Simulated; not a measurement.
Values are calculated unless marked as measured or tabulated.
Species: Ru I. Configuration: [Kr] 4d7 5s0.5 4f0.5 (fractional occupations, a model configuration).

Level of theory: non-relativistic Kohn-Sham, LDA (Slater exchange, Perdew-Wang correlation), spin-polarised, spherical densities, point nucleus; open shells are filled with parallel spins first (spin-orbit coupling, left out, can overturn this in heavy ions); relativity is left out, which matters for an element this heavy (a radial shooting solver on a logarithmic mesh with Libxc functionals).

Energy parts (eV):
| part | energy |
|---|---|
| total | -120789.233 |
| kinetic | 120709.837 |
| electron-nucleus | -287592.585 |
| Hartree | 49534.907 |
| exchange-correlation | -3441.391 |

Orbitals (lengths in bohr, moments of r in powers of bohr; <r^-3> diverges for s and p1/2; r(max) is where P^2 peaks):
| orbital | occ. | eigenvalue (eV) | r(max) | <r^-3> | <1/r> |
|---|---|---|---|---|---|
| 1s up | 1 | -21307.04 | 0.02293 | - | 43.44 |
| 1s down | 1 | -21307.02 | 0.02293 | - | 43.44 |
| 2s up | 1 | -3010.729 | 0.1279 | - | 9.827 |
| 2s down | 1 | -3010.318 | 0.1279 | - | 9.828 |
| 2p up | 3 | -2787.486 | 0.1003 | 2679 | 9.832 |
| 2p down | 3 | -2787.169 | 0.1003 | 2679 | 9.832 |
| 3s up | 1 | -529.8481 | 0.3735 | - | 3.442 |
| 3s down | 1 | -529.5568 | 0.3735 | - | 3.443 |
| 3p up | 3 | -442.1987 | 0.3601 | 453.5 | 3.358 |
| 3p down | 3 | -441.8831 | 0.3602 | 453.5 | 3.358 |
| 3d up | 5 | -280.3474 | 0.3007 | 68.76 | 3.192 |
| 3d down | 5 | -279.9324 | 0.3008 | 68.77 | 3.193 |
| 4s up | 1 | -75.1661 | 0.9392 | - | 1.301 |
| 4s down | 1 | -73.3532 | 0.9374 | - | 1.305 |
| 4p up | 3 | -49.0605 | 0.9926 | 69.91 | 1.183 |
| 4p down | 3 | -47.1919 | 0.9904 | 70.37 | 1.186 |
| 4d up | 5 | -9.3751 | 1.206 | 5.486 | 0.8295 |
| 4d down | 2 | -7.5435 | 1.205 | 5.386 | 0.8194 |
| 4f up | 0.5 | -0.2973 | 25.47 | 0.00008470 | 0.04028 |
| 4f down | 0 | -0.2577 | 25.90 | 0.00008120 | 0.03962 |
| 5s up | 0.5 | -6.9702 | 2.716 | - | 0.3954 |
| 5s down | 0 | -5.9071 | 2.794 | - | 0.3772 |

The highest occupied level is 4f up at -0.297 eV. The configuration is held as typed, so some empty levels lie below it. The electron density at the nucleus is 5.939e+04 e/bohr^3.

Time and hardware: the calculation behind this needed 0.24 s on one thread (processor not recorded).
